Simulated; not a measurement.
Reactions of CH₉BN₂Si (`CN[SiH2]BN`).

Computed with an electronic-structure code on PBE0-D4/def2-TZVP structures; ΔE is electronic, products minus reactants. CCSD(T)/CBS is the MP2 limit (def2-TZVPP, def2-QZVPP) plus CCSD(T) − MP2 in def2-TZVPP, frozen cores. This one scheme is used for every species. Functionals use def2-TZVPP. B3LYP here is the variant with VWN-RPA as its local correlation; programs differ in this. One conformer a species, not always the lowest.

| reaction | PBE-D4 (kcal/mol) | B3LYP-D4 (kcal/mol) | HF/CBS(def2) (kcal/mol) | PBE0-D4 (kcal/mol) |
| --- | --- | --- | --- | --- |
| `CN[SiH2]BN` → `CNBN` + `[SiH2]` | 41.5 | 38.5 | 32.8 | 42.7 |
| `CN[SiH2]BN` + H₂O → `CN[SiH2]O` + `BN` | -26.2 | -30.8 | -37.2 | -27.6 |
| `CN[SiH2]BN` → `BN[SiH2]NC` | -14.1 | -18.1 | -23.1 | -15.8 |
| `CN[SiH2]BN` + `[AlH2][SH]` → `NBS` + `CN[SiH2][AlH2]` | 9.9 | 11.5 | 11.4 | 10.2 |
| `CN[SiH2]BN` + `NC[SiH3]` → `NBC(N)[SiH3]` + `CN[SiH3]` | -4.1 | -5.6 | -6.9 | -4.9 |
| `CN[SiH2]BN` + HCl → `NBCl` + `CN[SiH3]` | -23.6 | -25.8 | -31.1 | -24.7 |
| `CN[SiH2]BN` + `CCN` → `NBCCN` + `CN[SiH3]` | -1.1 | -3.1 | -6.4 | -2.3 |
| `CN[SiH2]BN` + H₂ → `CN[SiH3]` + `BN` | -5.9 | -9.3 | -17.8 | -7.7 |
| `CN[SiH2]BN` → `BN(C)[SiH2]N` | -14.8 | -18.3 | -21.3 | -16.1 |
| `CN[SiH2]BN` + H₂O → `NBO` + `CN[SiH3]` | -29.0 | -32.6 | -39.3 | -30.3 |

**Question.** Give the CCSD(T)/CBS values in the same order. (Estimate.)

**Answer.** The program gave: 40.1, -29.9, -18.7, 12.3, -5.7, -25.4, -3.5, -8.8, -19.2, -30.9 kcal/mol.

Largest T1 diagnostic: 0.014, for `[SiH2]`.

Wall times of runs on species here (2 to 14 atoms): PBE-D4/def2-TZVPP single point (20 runs), 0.1 to 4.6 s each; PBE0-D4/def2-TZVP vibrational analysis (15 runs), 0.15 s to 2.8 min each. They ran on 2 to 4 threads of various Arm Neoverse and Intel Xeon processors (where recorded). Some hosts were shared, and the program was a development build.
